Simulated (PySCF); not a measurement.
Isomers of C7H9NOSi, one GFN2-xTB conformer each. Single-point energies are computed at PBE0/pcSseg-1 (PySCF, gas phase, no added dispersion term), electronic only.

Question: Rank them by PBE0/pcSseg-1 energy, lowest first (kcal/mol).
A. `[O:1]=[CH:2][c:3]1[cH:4][cH:5][c:6]([NH:7][SiH3:8])[cH:9][cH:10]1` with O1–C2–C3–C4 0°, C5–C6–N7–Si8 -179°
B. `[CH2:1]=[CH:2][C:3]1=[C:4]([Si@@H:5]([C:6]#[N:7])[O:8][CH3:9])[CH2:10]1` with C1–C2–C3–C4 -178°, C3–C4–Si5–C6 -116°, C4–Si5–O8–C9 -175°
C. `[O:1]=[CH:2][NH:3][SiH2:4][c:5]1[cH:6][cH:7][cH:8][cH:9][cH:10]1` with O1–C2–N3–Si4 0°, C2–N3–Si4–C5 178°, N3–Si4–C5–C6 120°
D. `[O:1]=[CH:2][NH:3][C@:4]12[CH:5]=[CH:6][C@@:7]1([SiH3:8])[CH:9]=[CH:10]2` with O1–C2–N3–C4 1°, C2–N3–C4–C5 107°
E. `[CH2:1]=[C:2]1[CH:3]=[C:4]([C:5](=[O:6])[SiH2:7][NH2:8])[C:9]1=[CH2:10]` with C3–C4–C5–O6 177°, C4–C5–Si7–N8 170°, C5–Si7–N8–H 167° and 19°
F. `[CH3:1]/[C:2]([CH:3]=[O:4])=[CH:5]\[CH:6]=[CH:7]/[SiH2:8][C:9]#[N:10]` with C1–C2–C3–O4 0°, C2–C5–C6–C7 -176°, C6–C7–Si8–C9 175°
G. `[CH:1]#[C:2][C@@H:3]1[CH2:4][SiH2:5][O:6][CH2:7][C@H:8]1[C:9]#[N:10]` with C2–C3–C4–Si5 -175°, C3–C4–Si5–O6 36°, C4–Si5–O6–C7 -35°, Si5–O6–C7–C8 48°
H. `[CH3:1][CH2:2][C:3]1=[CH:4][SiH2:5][C:6]([C:7]#[N:8])=[CH:9][O:10]1` with C1–C2–C3–C4 -98°
I. `[N:1]#[C:2][CH2:3][CH2:4][O:5][C:6]1=[CH:7][SiH2:8][CH:9]=[CH:10]1` with C2–C3–C4–O5 180°, C3–C4–O5–C6 180°, C4–O5–C6–C7 0°
J. `[CH3:1]/[C:2]([CH:3]=[O:4])=[CH:5]/[CH:6]=[CH:7]/[SiH2:8][C:9]#[N:10]` with C1–C2–C3–O4 -176°, C2–C5–C6–C7 -178°, C6–C7–Si8–C9 147°

Answer: C (0.0), A (14.9), H (50.1), F (58.2), J (60.0), I (64.1), G (65.2), B (74.3), E (79.3), D (101.9).

As drawn, the lowest has an aromatic ring, which the highest lacks; the highest has a four-membered ring and a C=C bond outside aromatic rings, which the lowest lacks. Neighbours under 2.5 kcal/mol apart (C/C(C=O)=C\C=C/[SiH2]C#N and C/C(C=O)=C/C=C/[SiH2]C#N; N#CCCOC1=C[SiH2]C=C1 and C#C[C@@H]1C[SiH2]OC[C@H]1C#N) can change places with a better method, another conformer or zero-point energy. C/C(C=O)=C\C=C/[SiH2]C#N and C/C(C=O)=C/C=C/[SiH2]C#N are stereoisomers, 1.8 kcal/mol apart in the conformers taken. GFN2-xTB itself gives, in the same order: 1.8, 0.0, 47.0, 83.7, 83.9, 67.3, 39.2, 84.3, 78.9, 72.4. GFN2-xTB puts O=Cc1ccc(N[SiH3])cc1 lowest instead; measured from each level's own lowest isomer, the values differ by up to 29.5 kcal/mol (O=CN[C@]12C=C[C@@]1([SiH3])C=C2: 72.4 against 101.9).

Question: Which frontier levels, dipoles and rotational constants go with these structures?

Answer: 
```tsv
SMILES	HOMO (eV, PBE0/pcSseg-1)	LUMO (eV)	dipole (D)	A, B, C (MHz)
O=CN[SiH2]c1ccccc1	-7.52	-0.84	4.11	3692, 542.5, 503.5
O=Cc1ccc(N[SiH3])cc1	-6.49	-1.43	5.22	4414, 505.6, 456.0
CCC1=C[SiH2]C(C#N)=CO1	-7.27	-1.47	5.59	2593, 666.6, 562.0
C/C(C=O)=C\C=C/[SiH2]C#N	-7.66	-2.92	1.51	3871, 366.0, 336.8
C/C(C=O)=C/C=C/[SiH2]C#N	-7.42	-2.76	4.74	2780, 393.6, 354.5
N#CCCOC1=C[SiH2]C=C1	-6.70	-1.45	3.13	3980, 432.4, 393.8
C#C[C@@H]1C[SiH2]OC[C@H]1C#N	-8.03	0.07	3.56	1797, 937.7, 641.0
C=CC1=C([Si@@H](C#N)OC)C1	-6.94	-1.80	3.90	1715, 620.8, 507.6
C=C1C=C(C(=O)[SiH2]N)C1=C	-6.99	-2.52	2.30	2641, 623.7, 508.5
O=CN[C@]12C=C[C@@]1([SiH3])C=C2	-7.08	-0.71	4.41	1533, 1363, 985.1
```

Timing: 10 timed runs behind this (PBE0/pcSseg-1 NMR shielding; inputs of 19 atoms) took 53 s to 2.7 min of wall time each (median 61 s), on one thread of Arm Neoverse V1 or Intel Xeon at 2.5 GHz (where recorded). Some hosts were shared, so the times are rough.
